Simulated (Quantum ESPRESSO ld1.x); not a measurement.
Results of a calculation; reference values are marked as such.
Species: Cm. Configuration: [Rn] 5f7 6d1 7s2.

Code: ld1.x of Quantum ESPRESSO 7.5. Model: scalar-relativistic Kohn-Sham, LDA (Slater exchange, Perdew-Zunger correlation), spin-polarised, spherical densities, point nucleus; open shells are filled with parallel spins first.

Energy parts (eV):
total: -849284.7
kinetic: 1020002.1
electron-nucleus: -2169657.9
Hartree: 313846.0
exchange-correlation: -13475.0

Orbitals (lengths in bohr, moments of r in powers of bohr; r(max) is where P^2 peaks):
| orbital | occ. | eigenvalue (eV) | r(max) |
|---|---|---|---|
| 1s down | 1 | -128891 | 0.007493 |
| 1s up | 1 | -128891 | 0.007493 |
| 2s up | 1 | -24502.7 | 0.04514 |
| 2s down | 1 | -24502.6 | 0.04514 |
| 2p up | 3 | -20019.5 | 0.03910 |
| 2p down | 3 | -20019.4 | 0.03910 |
| 3s up | 1 | -6273.23 | 0.1282 |
| 3s down | 1 | -6272.43 | 0.1282 |
| 3p up | 3 | -5042.70 | 0.1321 |
| 3p down | 3 | -5041.87 | 0.1321 |
| 3d up | 5 | -4049.68 | 0.1082 |
| 3d down | 5 | -4049.00 | 0.1082 |
| 4s up | 1 | -1639.76 | 0.2847 |
| 4s down | 1 | -1639.16 | 0.2847 |
| 4p up | 3 | -1238.83 | 0.3067 |
| 4p down | 3 | -1238.27 | 0.3067 |
| 4d up | 5 | -861.580 | 0.3093 |
| 4d down | 5 | -860.969 | 0.3093 |
| 4f up | 7 | -470.335 | 0.2660 |
| 4f down | 7 | -469.487 | 0.2661 |
| 5s up | 1 | -375.013 | 0.5847 |
| 5s down | 1 | -372.416 | 0.5839 |
| 5p up | 3 | -248.283 | 0.6527 |
| 5p down | 3 | -245.046 | 0.6514 |
| 5d up | 5 | -122.159 | 0.7324 |
| 5d down | 5 | -118.385 | 0.7301 |
| 6s up | 1 | -57.4760 | 1.228 |
| 6s down | 1 | -53.8805 | 1.232 |
| 6p up | 3 | -27.0303 | 1.478 |
| 6p down | 3 | -24.2582 | 1.492 |
| 5f up | 7 | -8.1425 | 0.9196 |
| 7s up | 1 | -4.9501 | 3.172 |
| 5f down | 0 | -4.4363 | 0.9187 |
| 7s down | 1 | -4.2580 | 3.302 |
| 6d up | 1 | -2.5726 | 2.216 |
| 6d down | 0 | -1.4707 | 2.369 |

The highest occupied level is 6d up at -2.573 eV. The configuration is held as typed, so some empty levels lie below it. For comparison, the ionisation energy in NIST's Atomic Spectra Database is 5.992 eV (measured). In exact Kohn-Sham theory the highest level is minus the ionisation energy, but local and semilocal functionals leave it too shallow, through self-interaction and a potential that decays too fast; potentials with the right tail come closer. Spin moment in Bohr magnetons: 8. Summed over all electrons, <r^2> = 96.34 bohr^2, which gives a Langevin (diamagnetic) susceptibility term of -76.3 x 10^-6 cm^3/mol.

Beside tabulated values, note that scalar-relativistic runs lack spin-orbit coupling.

Cost: the calculation behind this took 2.3 s on one thread (processor not recorded).
